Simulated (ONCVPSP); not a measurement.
**polonium (Po) ONCV: all-electron and pseudo phase curves**

```
Element                 : polonium (Po)
Generator               : ONCVPSP 4.0.1
Type                    : optimised norm-conserving Vanderbilt (ONCV)
Functional              : PBE
Relativity              : scalar-relativistic
Frozen core             : [Xe] 4f14
Valence charge          : 16
Reference configuration : 5d10 6s2 6p4
Partial waves           : 6s: rc 1.95 bohr, ncon 3, nbas 6, qcut 2.8 1/bohr, 2 projectors, debl 2 Ha; 6p: rc 2.15 bohr, ncon 3, nbas 7, qcut 4 1/bohr, 1 projector; 5d: rc 1.55 bohr, ncon 5, nbas 10, qcut 10.9 1/bohr, 2 projectors, debl 3.7 Ha
Local potential         : polynomial inside 1.10 bohr (lpopt 5, dvloc0 0 Ha)
Core correction         : Teter function, fcfact 3, rcfact 1.45
```

The phase is arctan(r·R′/R) of the radial function R(r), unwrapped; energies in Ha, scanned from -3 to 5 Ha. A pole is an energy at which the radial function vanishes at the test radius. The pseudo phase is shifted by a multiple of π to meet the all-electron one at the reference energy, and phase errors are pseudo minus all-electron; the curves can meet again beyond the range given. Levels narrower than the energy grid can be missing from the lists of poles.

```csv
channel,radius (bohr),reference energy (Ha),"poles, all-electron","poles, pseudo",unbroken range about the reference energy with phases within 0.05 rad,phase error 1 Ha above the reference energy (rad)
s,1.97,-0.62,1.36,1.36,below 3.7,-0.000
p,2.19,-0.21,1.82,"1.45, 4.81",below 1.5,-0.020
d,1.57,-1.22,-0.21,-0.21,the whole range,-0.000
```

Note: ghosts flagged at negative energy: s at -205.2 eV, p at -154.1 eV; GHOST(+) flagged for s at 140.8 eV. A true bound ghost makes a file unfit for plane-wave use.

Phases in the p channel:

```tsv
E (Ha)	all-electron	pseudo
-2.98	1.316	1.301
-2.54	1.276	1.263
-2.10	1.220	1.207
-1.66	1.131	1.117
-1.22	0.962	0.946
-0.78	0.551	0.536
-0.34	-0.387	-0.389
0.10	-1.059	-1.063
0.54	-1.317	-1.330
0.98	-1.442	-1.467
1.42	-1.518	-1.564
1.86	-1.575	-1.665
2.30	-1.625	-1.858
2.74	-1.676	-3.112
3.18	-1.739	-4.383
3.62	-1.834	-4.565
4.06	-2.026	-4.639
4.50	-2.615	-4.686
4.94	-3.837	-4.722
```

The phases are scanned on a grid, which can step over a narrow ghost, so a range of agreement may be shorter than given.

The ONCVPSP run behind this took 3.2 s (wall time) on one thread (processor not recorded).
